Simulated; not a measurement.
The gradient vanishes at this geometry of Al(OH)3.

```xyz
7

Al    -0.1786     0.0000    -0.0760
O      1.5070     0.0002    -0.0146
H      2.1240    -0.0003     0.7093
O     -1.0774     1.4276    -0.1521
H     -0.6490     2.2814    -0.1573
O     -1.0774    -1.4276    -0.1520
H     -0.6489    -2.2814    -0.1572
```
Charge 0, spin multiplicity 1.

Q: Is this stationary point a minimum or a saddle point for PBE0/def2-TZVP, restricted? Give the evidence from the Hessian.

A: First-order saddle, 306i cm⁻¹. Modes (cm⁻¹): 306i, 237, 240, 284, 322, 372 (the lowest ones). The lowest imaginary mode moves mainly H3. Stepping along it and relaxing lowers the energy by 0.082 eV: the bonds are kept, in a shape that is trigonal planar (that point against this one: another conformation, H–O–Al–O torsions 0/180° against 0/92/177°), and the point group is then Cs (minimum). Another start of this set ends 0.069 eV lower than the final point (trigonal planar; that end against this one: another conformation or arrangement; C3h).
